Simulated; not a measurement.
Reactions of C3H9BO, SMILES `BCCOC`.

Isolated molecules relaxed with PBE0-D4/def2-TZVP; ΔE leaves out vibrations. CBS: MP2 limit from def2 TZ/QZ plus the TZ coupled-cluster correction, frozen cores. This one scheme is used for every species. Triplets are unrestricted, without spin–orbit coupling. Elements past krypton have def2 core potentials. For Te outer-core shells are correlated without core-valence functions, which leaves a few kJ/mol of doubt a bond. Each species was taken in one conformer, which may not be the lowest.

**Question.** Order these by ΔE at CCSD(T)/CBS, lowest first. (Estimate.)
A. `BCCOC` → `CB(C)CO`
B. `BCCOC` → `BCOC` + `[CH2]` (triplet)
C. `BCCOC` + CH₃SH → `COCSC` + `BC`
D. `BCCOC` + NH₃ → `BCCN` + CH₃OH
E. `BCCOC` → `[BH3-][O+]=C(C)C`
F. `BCCOC` + `C=C(N)[TeH]` → `C=C(N)[Te]C` + `BCCO`
G. `BCCOC` → `CBCCO`

**Answer.** A (-128.8 kJ/mol), G (-89.3 kJ/mol), E (-62.2 kJ/mol), F (-50.8 kJ/mol), C (-8.4 kJ/mol), D (+12.4 kJ/mol), B (+448.1 kJ/mol).

Largest T1 diagnostic: 0.015, for `[BH3-][O+]=C(C)C`.

Wall times of runs on species here: PBE0-D4/def2-TZVP vibrational analysis (12 runs), 1.9 s to 8.9 min each. They ran on 2 to 4 threads of various AMD EPYC, Arm Neoverse and Intel Xeon processors (where recorded). Some shared hosts; development build.
